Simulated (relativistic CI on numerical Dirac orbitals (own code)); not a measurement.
# Slater and spin-orbit integrals, Bk40+

Computed by Dirac-Coulomb-Breit CI, orbitals from a KLI potential per configuration, model QED (radiative potential, 1s self-energy scaled to tabulated hydrogen-like ionisation energies), unscaled Slater integrals (own radial code, finite nucleus).

Slater integrals F^k, G^k are unscaled and averaged over j, outside the closed core [Ar] 3d10; ζ comes from projecting the Hamiltonian with its Breit term on Σ l·s of the shell.

- 4s²4p⁶4d¹⁰4f¹¹: F^2(4f,4f) = 352180, F^4(4f,4f) = 229760, F^6(4f,4f) = 168090, ζ(4f) = 38671 cm⁻¹; <r>(4f) = 0.2984, <r^2>(4f) = 0.1019 (bohr units).
- 4s²4p⁶4d⁹4f¹²: ζ(4d) = 197300, F^2(4f,4f) = 351690, F^4(4f,4f) = 229420, F^6(4f,4f) = 167830, F^2(4d,4f) = 317960, F^4(4d,4f) = 206510, G^1(4d,4f) = 331720, G^3(4d,4f) = 226490, G^5(4d,4f) = 165690, ζ(4f) = 38424 cm⁻¹; <r>(4d) = 0.3153, <r^2>(4d) = 0.114, <r>(4f) = 0.2987, <r^2>(4f) = 0.1022 (bohr units).
- 4s²4p⁶4d¹⁰4f¹⁰5s: F^2(4f,4f) = 354650, F^4(4f,4f) = 231480, F^6(4f,4f) = 169380, ζ(4f) = 39279, G^3(4f,5s) = 49175 cm⁻¹; <r>(4f) = 0.2966, <r^2>(4f) = 0.1007, <r>(5s) = 0.53, <r^2>(5s) = 0.3136 (bohr units).

Averages of the first 10 configurations, taken without configuration mixing, which lowers the lowest level and can move excited configurations by several eV; other configurations of the list can lie among them:

```json
{"Configuration": "4s²4p⁶4d¹⁰4f¹¹", "Parity": "odd", "States": "364", "Average energy above the lowest level (eV)": "31.3"}
{"Configuration": "4s²4p⁶4d⁹4f¹²", "Parity": "even", "States": "910", "Average energy above the lowest level (eV)": "440.3"}
{"Configuration": "4s²4p⁶4d¹⁰4f¹⁰5s", "Parity": "even", "States": "2002", "Average energy above the lowest level (eV)": "321.7"}
{"Configuration": "4s²4p⁶4d⁸4f¹³", "Parity": "odd", "States": "630", "Average energy above the lowest level (eV)": "852.7"}
{"Configuration": "4s²4p⁶4d¹⁰4f⁹5s²", "Parity": "odd", "States": "2002", "Average energy above the lowest level (eV)": "626.9"}
{"Configuration": "4s²4p⁶4d¹⁰4f¹⁰5p", "Parity": "odd", "States": "6006", "Average energy above the lowest level (eV)": "480.9"}
{"Configuration": "4s²4p⁵4d¹⁰4f¹²", "Parity": "odd", "States": "546", "Average energy above the lowest level (eV)": "879.3"}
{"Configuration": "4s²4p⁶4d¹⁰4f¹⁰5d", "Parity": "even", "States": "10010", "Average energy above the lowest level (eV)": "658.6"}
{"Configuration": "4s4p⁶4d¹⁰4f¹²", "Parity": "even", "States": "182", "Average energy above the lowest level (eV)": "1285.5"}
{"Configuration": "4s²4p⁴4d¹⁰4f¹³", "Parity": "odd", "States": "210", "Average energy above the lowest level (eV)": "1728.2"}
```

Cost: the calculation behind this needed 1.6 s of wall time on one thread (processor not recorded).
